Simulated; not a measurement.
Consider the homolysis of the Cl–Ga bond: `C[O][Ga]([OH])[Cl]` → Cl• + `C[O][Ga][OH]`•.

Computed with an electronic-structure code on PBE0-D4/def2-TZVP structures; ΔE is electronic, products minus reactants. CCSD(T)/CBS adds triple-zeta CCSD(T) − MP2 to the extrapolated MP2 energy (def2 sets, frozen cores). This one scheme is used for every species, atoms too. Functionals use def2-TZVPP. B3LYP here is the variant with VWN-RPA as its local correlation; programs differ in this. Open shells (•) are unrestricted, without spin–orbit coupling. Spin–orbit coupling would lower the free atoms: a little for Cl. Bonds to Ga are less sure, by a few kJ/mol each and by 10 to 20 or more in all where they break to atoms, as the def2 sets lack core-valence functions. Scalar relativity is left out up to krypton. Each species was taken in one conformer, which may not be the lowest.

```csv
level,ΔE (kcal/mol)
B3LYP-D4,99.2
ωB97M-V,104.6
PBE0,101.7
HF/CBS(def2),80.0
```

(1) What does CCSD(T)/CBS give? (Best estimate.)

Largest T1 diagnostic among the species: 0.017.

Results:

(1) The program gave: +107.5 kcal/mol. The listed levels differ from it by -8.3, -2.9, -5.8, -27.5 kcal/mol.

In def2-TZVPP, CCSD(T) changes the Hartree–Fock value by +23.3 kcal/mol (the triples alone add +1.9 kcal/mol) and MP2 changes it by +27.9 kcal/mol; breaking electron pairs costs correlation energy, which Hartree–Fock lacks. From PBE to PBE0 (25 % exact exchange), in def2-TZVPP and without D4, ΔE moves by +1.6 kcal/mol.

CCSD(T)/CBS has its own doubt, a few kJ/mol and more with outer-core shells, so smaller differences from it don't rank the levels.

Wall-clock times of runs on species here (8 to 9 atoms): PBE0-D4/def2-TZVPP single point (2 runs), 4.4 to 4.5 s each on 2 threads; B3LYP-D4/def2-TZVPP single point (2 runs), 5.5 to 8 s each on 2 threads; wB97M-V/def2-TZVPP single point (2 runs), 15 to 16 s each on 2 threads; PBE0-D4/def2-TZVP relaxation (2 runs), 17 to 32 s each on 2 threads, plus one NVIDIA H100 GPU for one of the runs. The processor was AMD EPYC 7R13. The hosts and some GPUs were shared with other jobs. The program was a development build.
